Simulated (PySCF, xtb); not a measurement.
In2(mu-NH2)2(F)4 (F₄H₄In₂N₂), SMILES [NH2][In]([F])[F].[NH2][In]([F])[F] (of the two monomers; the molecule is their bridged dimer), neutral, multiplicity 1. One conformer was computed; it need not be the lowest.

Harmonic wavenumbers (cm⁻¹) from xtb 6.7.1 with GFN2-xTB at its own minimum, in rising order: 13, 44, 46, 47, 73, 79, 80, 90, 97, 146, 283, 286, 340, 361, 376, 385, 386, 401, 408, 484, 665, 689, 777, 791, 1392, 1397, 3302, 3304, 3321, 3323.

### Question
What does r2SCAN-D4/def2-SVP run with PySCF give at its own minimum? (The exact figures need the calculation; the answer reports its results.)

### Answer
40, 56, 58, 99, 104, 112, 117, 125, 130, 174, 394, 432, 449, 500, 515, 586, 587, 597, 628, 635, 779, 805, 810, 820, 1526, 1537, 3486, 3487, 3576, 3576. Paired by order, the mean absolute difference is 112 cm⁻¹ and the zero-point energies are 33.4 and 38.2 kcal/mol.
